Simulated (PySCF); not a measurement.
Here is a job for PySCF.
```python
from pyscf import gto, scf, dft, solvent

mol = gto.M(
    atom='''
C    -0.797100    0.526900    0.049400
C     0.101300   -0.677700   -0.152000
S     1.711400   -0.490500    0.694300
H    -1.758300    0.354000   -0.430300
H    -0.348300    1.418700   -0.383600
H    -0.962800    0.703500    1.109800
H    -0.336500   -1.573500    0.288600
H     0.298300   -0.861800   -1.208100
H     2.092100    0.600400    0.031900
''',
    basis='6-31+g*',
    charge=0,
    spin=2,
    verbose=4,
)

mf = dft.UKS(mol)
mf.xc = 'pbe0'
mf = mf.PCM()
mf.with_solvent.method = 'IEF-PCM'
mf.with_solvent.eps = 19.264
mf.with_solvent.r_probe = 0.5
mf.kernel()
```

Task: What does this run give for the HOMO energy, dipole moment, nuclear repulsion energy?

Result: 
The HOMO energy (highest occupied alpha level) comes out as -2.21 eV. The dipole moment is 1.54 D and the nuclear repulsion energy is 107.6555 Eh.

These values belong to a triplet of ethanethiol (`spin=2`) at the fixed input geometry, an excited state: the molecule's ground state is a closed-shell singlet. The triplet on which the SCF converged isn't shown to be the lowest one.
